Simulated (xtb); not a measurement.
System: MoO3, charge 0, multiplicity 1. SMILES: [O]=[Mo](=[O])=[O]

Atoms: Mo1, O2, O3, O4. Bonds: Mo1-O2, Mo1-O3, Mo1-O4.

Optimised bond lengths (Å) and angles (degrees) at several levels: GFN-FF with xtb; GFN1-xTB with xtb; GFN2-xTB with xtb.

```
coordinate  GFN-FF  GFN1-xTB  GFN2-xTB
----------  ------  --------  --------
Mo1-O2       1.688     1.651       [?]
O2-Mo1-O3    120.0     120.0       [?]
```

### Question
Some entries are withheld; supply them.

### Answer

- Mo1-O2, GFN2-xTB: 1.657
- O2-Mo1-O3, GFN2-xTB: 111.8
